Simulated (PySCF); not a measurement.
C$_{7}$H$_{7}$, charge +1, singlet, geometry from GFN2-xTB (a state made from the parent by changing its charge); MP2/6-31G** in PySCF.

PySCF was given this input:
```python
from pyscf import gto, scf, mp

mol = gto.M(
    atom='''
C     1.007757   -0.507189    0.649558
C     1.574596   -0.207902   -0.444326
C     0.286169    0.670688   -0.794746
C    -0.860677   -0.303339   -1.096208
C    -1.206903   -0.891858    0.035658
C    -0.324889   -0.280327    1.146565
C    -0.223623    1.179099    0.598087
H     2.455566   -0.341088   -1.028244
H     0.557761    1.419296   -1.535347
H    -1.282668   -0.414232   -2.076634
H    -1.956287   -1.632883    0.229078
H    -0.580270   -0.465581    2.180813
H     0.485617    1.811157    1.129810
H    -1.194296    1.668305    0.532996
''',
    basis='6-31g**',
    charge=1,
    spin=0,
    verbose=4,
)

mf = scf.RHF(mol)
mf.kernel()

pt = mp.MP2(mf, frozen=7)
pt.kernel()
print('E(MP2) = %.10f' % pt.e_tot)
```

Output, abridged:

```
PySCF version 2.14.0

[INPUT] verbose = 4
[INPUT] num. atoms = 14
[INPUT] num. electrons = 48
[INPUT] charge = 1
[INPUT] spin (= nelec alpha-beta = 2S) = 0
[INPUT] symmetry False subgroup None
[INPUT] Mole.unit = angstrom
[INPUT] Symbol           X                Y                Z      unit          X                Y                Z       unit  Magmom
[INPUT]  1 C      1.007757000000  -0.507189000000   0.649558000000 AA    1.904384730113  -0.958448303392   1.227486722020 Bohr   0.0
[INPUT]  2 C      1.574596000000  -0.207902000000  -0.444326000000 AA    2.975555196836  -0.392877840749  -0.839654450023 Bohr   0.0
[INPUT]  3 C      0.286169000000   0.670688000000  -0.794746000000 AA    0.540781035341   1.267416635032  -1.501852278594 Bohr   0.0
[INPUT]  4 C     -0.860677000000  -0.303339000000  -1.096208000000 AA   -1.626443811712  -0.573227632899  -2.071532895557 Bohr   0.0
[INPUT]  5 C     -1.206903000000  -0.891858000000   0.035658000000 AA   -2.280716128916  -1.685367362002   0.067383854150 Bohr   0.0
[INPUT]  6 C     -0.324889000000  -0.280327000000   1.146565000000 AA   -0.613951230884  -0.529741255321   2.166693834012 Bohr   0.0
[INPUT]  7 C     -0.223623000000   1.179099000000   0.598087000000 AA   -0.422586225154   2.228174183749   1.130220628663 Bohr   0.0
[INPUT]  8 H      2.455566000000  -0.341088000000  -1.028244000000 AA    4.640347220794  -0.644562904376  -1.943099549227 Bohr   0.0
[INPUT]  9 H      0.557761000000   1.419296000000  -1.535347000000 AA    1.054015532964   2.682080729691  -2.901385336173 Bohr   0.0
[INPUT] 10 H     -1.282668000000  -0.414232000000  -2.076634000000 AA   -2.423891228744  -0.782785032031  -3.924269520960 Bohr   0.0
[INPUT] 11 H     -1.956287000000  -1.632883000000   0.229078000000 AA   -3.696846651047  -3.085701663458   0.432894681163 Bohr   0.0
[INPUT] 12 H     -0.580270000000  -0.465581000000   2.180813000000 AA   -1.096551378301  -0.879820578801   4.121139298891 Bohr   0.0
[INPUT] 13 H      0.485617000000   1.811157000000   1.129810000000 AA    0.917683131433   3.422590698589   2.135031472795 Bohr   0.0
[INPUT] 14 H     -1.194296000000   1.668305000000   0.532996000000 AA   -2.256892351664   3.152639542243   1.007216465489 Bohr   0.0

nuclear repulsion = 280.748506920027
number of shells = 63
number of NR pGTOs = 238
number of NR cGTOs = 133
basis = 6-31g**
ecp = {}

******** <class 'pyscf.scf.hf.RHF'> ********
method = RHF
initial guess = minao
damping factor = 0
level_shift factor = 0
DIIS = <class 'pyscf.scf.diis.CDIIS'>
diis_start_cycle = 1
diis_space = 8
diis_damp = 0
SCF conv_tol = 1e-09
SCF conv_tol_grad = None
SCF max_cycles = 50
direct_scf = True
direct_scf_tol = 1e-13
Set gradient conv threshold to 3.16228e-05
Initial guess from minao.
init E= -271.302884483684
  HOMO = -0.209255967084418  LUMO = -0.0622048046855461  gap/eV = 4.00147
cycle= 1 E= -268.578644316553  delta_E= 2.72  |g|= 0.629  |ddm|= 3.49
  HOMO = -0.576870753098357  LUMO = -0.279962827405216  gap/eV = 8.07928
cycle= 2 E= -268.695893661044  delta_E= -0.117  |g|= 0.302  |ddm|= 1.17
  HOMO = -0.535740823957633  LUMO = -0.165955919349635  gap/eV = 10.06236
cycle= 3 E= -268.718159380445  delta_E= -0.0223  |g|= 0.0815  |ddm|= 0.348
  HOMO = -0.534080260653234  LUMO = -0.165975669871226  gap/eV = 10.01664
cycle= 4 E= -268.720853491071  delta_E= -0.00269  |g|= 0.0309  |ddm|= 0.157
  HOMO = -0.534863355318118  LUMO = -0.166183160054063  gap/eV = 10.03230
cycle= 5 E= -268.721221206586  delta_E= -0.000368  |g|= 0.0113  |ddm|= 0.037
  HOMO = -0.534968242691291  LUMO = -0.166230219831394  gap/eV = 10.03387
cycle= 6 E= -268.721351712114  delta_E= -0.000131  |g|= 0.00596  |ddm|= 0.0233
  HOMO = -0.534803362382791  LUMO = -0.165028812638883  gap/eV = 10.06208
cycle= 7 E= -268.721404211271  delta_E= -5.25e-05  |g|= 0.00271  |ddm|= 0.0175
  HOMO = -0.534651453701325  LUMO = -0.164865126860838  gap/eV = 10.06240
cycle= 8 E= -268.721414455149  delta_E= -1.02e-05  |g|= 0.00108  |ddm|= 0.0083
  HOMO = -0.534678565456661  LUMO = -0.164844747675315  gap/eV = 10.06369
cycle= 9 E= -268.721416837464  delta_E= -2.38e-06  |g|= 0.000549  |ddm|= 0.00407
  HOMO = -0.534660415402593  LUMO = -0.164830364226888  gap/eV = 10.06359
cycle= 10 E= -268.721417528418  delta_E= -6.91e-07  |g|= 0.00033  |ddm|= 0.002
  HOMO = -0.534665166548871  LUMO = -0.164851953285916  gap/eV = 10.06313
cycle= 11 E= -268.721417841515  delta_E= -3.13e-07  |g|= 0.000175  |ddm|= 0.00154
  HOMO = -0.534673288593127  LUMO = -0.164854698561956  gap/eV = 10.06328
cycle= 12 E= -268.721417945327  delta_E= -1.04e-07  |g|= 6.24e-05  |ddm|= 0.00118
  HOMO = -0.53466688153048  LUMO = -0.164858038435071  gap/eV = 10.06301
cycle= 13 E= -268.721417953532  delta_E= -8.2e-09  |g|= 2.63e-05  |ddm|= 0.000299
  HOMO = -0.534670420337691  LUMO = -0.164855843923232  gap/eV = 10.06317
cycle= 14 E= -268.721417954511  delta_E= -9.79e-10  |g|= 1.08e-05  |ddm|= 0.000109
  HOMO = -0.534669730026767  LUMO = -0.164856909136316  gap/eV = 10.06312
Extra cycle  E= -268.721417954613  delta_E= -1.02e-10  |g|= 7.56e-06  |ddm|= 2.16e-05
converged SCF energy = -268.721417954613

******** <class 'pyscf.mp.mp2.RMP2'> ********
nocc = 17, nmo = 126
frozen orbitals 7
E(RMP2) = -269.63154221429  E_corr = -0.91012425967716
E(SCS-RMP2) = -269.616074874105  E_corr = -0.894656919492411
E_corr(same-spin) = -0.227875606292517
E_corr(oppo-spin) = -0.682248653384644
E(MP2) = -269.6315422143
```
